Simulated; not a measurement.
Reactions of `CCC1=CS1`.

Isolated molecules relaxed with PBE0-D4/def2-TZVP; ΔE leaves out vibrations. CCSD(T)/CBS is the MP2 limit (def2-TZVPP, def2-QZVPP) plus CCSD(T) − MP2 in def2-TZVPP, frozen cores. This one scheme is used for every species, atoms too. Functionals use def2-TZVPP. B3LYP here is the variant with VWN-RPA as its local correlation; programs differ in this. No spin–orbit coupling; open shells (•) take unrestricted orbitals. Spin–orbit coupling would lower the free atoms: a little for C, S. Elements past krypton have def2 core potentials. For Br, Ge, In outer-core shells are correlated without core-valence functions, so the limit isn't a true one: a few kJ/mol of doubt a bond, and 10 to 20 or more in all where bonds break to atoms. Scalar relativity is left out up to krypton. One conformer a species, not always the lowest.

```tsv
reaction	B3LYP-D4 (eV)	PBE0-D4 (eV)	ωB97M-V (eV)	CCSD(T)/CBS(def2) (eV)
`CCC1=CS1` + H–F → `FCC1=CS1` + CH₄	0.47	0.57	0.52	0.65
`CCC1=CS1` → `C#CCCS`	-0.52	-0.37	-0.51	-0.55
`CCC1=CS1` + H₂O → `OC1=CS1` + ethane	0.56	0.56	0.59	0.73
`CCC1=CS1` + NH₃ → `NC1=CS1` + ethane	0.17	0.16	0.21	0.32
`CCC1=CS1` + H₂ → `CC1=CS1` + CH₄	-0.73	-0.71	-0.71	-0.69
`CCC1=CS1` + `[NH2][GeH2][Cl]` → `C[NH][GeH2][Cl]` + `CC1=CS1`	0.36	0.39	0.40	0.41
`CCC1=CS1` + `[OH][In]([Cl])[Br]` → `C[O][In]([Cl])[Br]` + `CC1=CS1`	0.57	0.63	0.63	0.65
`CCC1=CS1` → 4 C• + 6 H• + S•	45.24	45.83	45.45	45.19
`CCC1=CS1` → `CC1=CS1` + `[CH2]` (triplet)	4.43	4.49	4.54	4.53
```

Largest T1 diagnostic: 0.014, for `C[O][In]([Cl])[Br]`.

Wall-clock times of runs on species here (2 to 11 atoms): PBE0-D4/def2-TZVPP single point (17 runs), 0.05 to 8 s each on 2 to 4 threads; PBE0-D4/def2-TZVP vibrational analysis (16 runs), 0.15 s to 2.4 min each on 2 to 4 threads, plus one NVIDIA H100 GPU for one of the runs. They ran on various AMD EPYC, Arm Neoverse and Intel Xeon processors (where recorded). Some hosts and some GPUs were shared, and the program was a development build.
